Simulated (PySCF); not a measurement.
Species: C3H8SSi.
Atom-mapped SMILES: `[SiH3:1][S:2][CH:3]1[CH2:4][CH2:5]1` (hydrogens: H6, H7, H8 on Si1; H9 on C3; H10, H11 on C4; H12, H13 on C5)

Computed with PBE0-D3(BJ)/def2-SVP geometry optimisation, gas phase in PySCF.

(1) What internal coordinates does the optimisation give?

Results:

(1) 
```
                  bond  length (pm)
                Si1–S2        214.4
                 S2–C3        180.0
          C3–C4, C3–C5        150.1
                 C4–C5        149.7
Si1–H6, Si1–H7, Si1–H8        149.4
                 C3–H9        109.5
        C4–H10, C5–H13        109.3
        C4–H11, C5–H12        109.3
```

Bonds in one row agree within 1 pm and their mean is given. A selection of angles:
```
     angle  degrees
 S2–Si1–H6    111.4
 S2–Si1–H8    105.9
 H6–Si1–H7    108.4
 H6–Si1–H8    109.9
 Si1–S2–C3     98.8
  S2–C3–C4    120.8
  S2–C3–C5    117.7
  S2–C3–H9    113.6
  C4–C3–C5     59.8
  C4–C3–H9    117.5
  C3–C4–C5     60.0
 C3–C4–H10    117.3
 C3–C4–H11    117.6
 C5–C4–H10    117.6
 C5–C4–H11    118.8
H10–C4–H11    114.7
```

Dihedral angles: Si1–S2–C3–C4 71° (synclinal); S2–C3–C4–C5 106° (anticlinal); S2–C3–C5–C4 -111° (anticlinal). The mirror-image conformer, all signs reversed, is as good.

Of the pairs four or more bonds apart, Si1···H10 is among the closest relative to their van der Waals radii: 3.42 Å, 103 % of the sum of Bondi's values. The 3-membered ring C3–C4–C5 has internal angles of 59.8° to 60.2°. Si1 (SiH3 silicon) is distorted tetrahedral (angles from 105.9° to 111.4°). S2 (sulfur bonded to C and Si) is bent (angle 98.8°).

Point group: C1 (no symmetry element, even within 0.4 Å). Whether it is a minimum is left open (no frequencies). The numbers are those of one conformer.

The PBE0-D3(BJ)/def2-SVP geometry optimisation behind this (13 atoms in its input) took 29 s on one thread of Arm Neoverse V1, with a peak memory of 0.51 GiB. The host was shared, so the time is rough.
